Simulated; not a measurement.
```yaml
crystal:
  periodic: [false, false, false]
  atoms:
    - {symbol: Cu, position_ang: [-0.218749, 0.174405, -2.112430]}
    - {symbol: C, position_ang: [-0.046850, 0.101991, -0.258885]}
    - {symbol: N, position_ang: [-0.255218, 1.096546, 0.653079]}
    - {symbol: C, position_ang: [-0.034515, 0.689957, 1.956231]}
    - {symbol: C, position_ang: [0.327776, -0.622382, 1.883052]}
    - {symbol: N, position_ang: [0.311695, -0.946588, 0.538569]}
    - {symbol: H, position_ang: [-0.540007, 2.028499, 0.375456]}
    - {symbol: H, position_ang: [-0.151484, 1.349854, 2.811771]}
    - {symbol: H, position_ang: [0.589787, -1.333543, 2.661960]}
    - {symbol: H, position_ang: [0.537650, -1.858211, 0.158745]}
    - {symbol: S, position_ang: [-0.432365, 0.308721, -4.241373]}
    - {symbol: H, position_ang: [-0.087710, -0.989259, -4.426175]}
basis:
  gaussian: {orbitals: def2-TZVPD, initial_orbitals: start.molden}
total_charge: -1
magnetization: {spin_polarized: true, initial_magnetization: 1}
hamiltonian: {xc: {name: wB97X-V}}
scf: {omitted_lower_state_checks: [starts]}
output: {orbitals: {seedname: orbitals}}
```

The file start.molden holds the orbitals of an earlier run on this structure, at another level or in another basis.

```sh
$ dft run in.yaml --threads 4 --pin off --events-out ev --progress --plain --max-ram 4787MiB
```

Q: Does this run fit into the memory that it is given?

A: No. It has 324 basis functions, and the program plans for 6 GiB where 5 GiB are given.

A run of the wB97X-V/def2-TZVPD single point behind this (12 atoms in its input) lasted 4.8 s of wall time on 4 threads of Arm Neoverse V2. The host was shared with other jobs. The program was a development build.
